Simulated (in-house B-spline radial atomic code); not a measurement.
Ionisation energies with and without relativity, with size and susceptibility from the Dirac run. Dirac energy differences include first-order Breit, QED and recoil terms. NIST's values go from ground level to ground level; the uncertainty of those that are theory runs from under 0.1 % in few-electron ions to several per cent in heavy many-electron ones. Computed with an all-electron radial atomic-structure program (B-spline basis): non-relativistic Hartree-Fock and Dirac-Hartree-Fock, averages of the configuration (point nuclei without relativity, finite nuclei with it).

| ion | configuration | configuration after | ionisation non-relativistic (eV) | ionisation Dirac Breit and QED (eV) | tabulated value (eV) | tabulated kind | radius at density 0.001 (bohr) | diamagnetic susceptibility (10⁻⁶ cm³/mol) |
| --- | --- | --- | --- | --- | --- | --- | --- | --- |
| Si5+ | [He] 2s2 2p5 | [He] 2s2 2p4 | 206.59 | 206.60 | 205.279 | semi-empirical | 1.665 | -1.84 |
| S5+ | [Ne] 3s1 | [He] 2s2 2p6 | 87.34 | 87.56 | 88.0529 | measured | 2.539 | -3.3865 |
| Sc5+ | [Ne] 3s2 3p4 | [Ne] 3s2 3p3 | ? | ? | ? | semi-empirical | ? | ? |
| Tc5+ | [Kr] 4d2 | [Kr] 4d1 | ? | ? | ? | tabulated theory | ? | ? |
| Rh5+ | [Kr] 4d4 | [Kr] 4d3 | 78.72 | 77.93 | 80 | tabulated theory | 2.793 | -15.811 |
| Pd5+ | [Kr] 4d5 | [Kr] 4d4 | 82.20 | 81.37 | 84.1 | tabulated theory | 2.762 | -15.982 |
| Re5+ | [Xe] 4f14 5d2 | [Xe] 4f14 5d1 | 67.23 | 65.74 | 67 | tabulated theory | 2.957 | -22.373 |
| Cf5+ | [Rn] 5f7 | [Rn] 5f6 | 83.30 | 72.41 | 75 | tabulated theory | 3.104 | -33.376 |

Task: Fill in the row of Sc5+.

Result: ionisation non-relativistic (eV): 112.02; ionisation Dirac Breit and QED (eV): 112.08; tabulated value (eV): 110.68; radius at density 0.001 (bohr): 2.458; diamagnetic susceptibility (10⁻⁶ cm³/mol): -6.7285.

Task: Fill in the row of Tc5+.

Result: ionisation non-relativistic (eV): 71.72; ionisation Dirac Breit and QED (eV): 71.01; tabulated value (eV): 72; radius at density 0.001 (bohr): 2.822; diamagnetic susceptibility (10⁻⁶ cm³/mol): -15.155.

Time and hardware: 32 timed runs behind this took 0.02 to 1.9 s of wall time each (median 0.47 s), on one thread (processor not recorded).
